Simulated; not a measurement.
Worked example: C3H7Br + C2H4FI → C3H7I + C2H4BrF

Species: C3H7Br (2-bromopropane) `CC(C)Br`, singlet; C2H4FI `CC(F)I`, singlet; C3H7I (2-iodopropane) `CC(C)I`, singlet; C2H4BrF `CC(F)Br`, singlet. The partners trade Br for I; both sit on C, so the bond types are kept.

Shapes, held fixed at every level: PBE0-D4/def2-TZVP. Programs: an electronic-structure code. The zero-point and thermal change to 298 K, harmonic and unscaled (PBE0-D4/def2-TZVP), is 0.0 kJ/mol.

At CCSD(T)/def2-TZVPP; 1 Eh = 2625.50 kJ/mol:

| species | energy (Eh) |
| --- | --- |
| C3H7Br | -2691.029986 |
| C2H4FI | -475.350074 |
| C3H7I | -415.460775 |
| C2H4BrF | -2750.921134 |

Problem. Work out ΔH(298 K) of the reaction at this level.

Solution. 
1. Products less reactants: (-415.460775) + (-2750.921134) − [(-2691.029986) + (-475.350074)] = -0.001849 Eh = -4.9 kJ/mol.
2. With the thermal change: -4.9 + (0.0) = -4.9 kJ/mol.

Other levels give -6.7 (MP2/def2-SVP) to -3.0 kJ/mol (PBE-D4/def2-TZVPP). No measured value is set beside it here. For atoms past krypton def2 sets carry core potentials with scalar relativity. Relativity is left out for Br unless named. Correlated rows may include outer-core shells of Br, I, which these sets cover unevenly.

Cost: 28 timed runs behind this (inputs of 8 to 11 atoms) needed 1 s to 3.1 min of wall time each (median 5.5 s), on 2 to 4 threads of Arm Neoverse V1 or Arm Neoverse V2 (where recorded). Some hosts were shared with other jobs. The program was a development build.
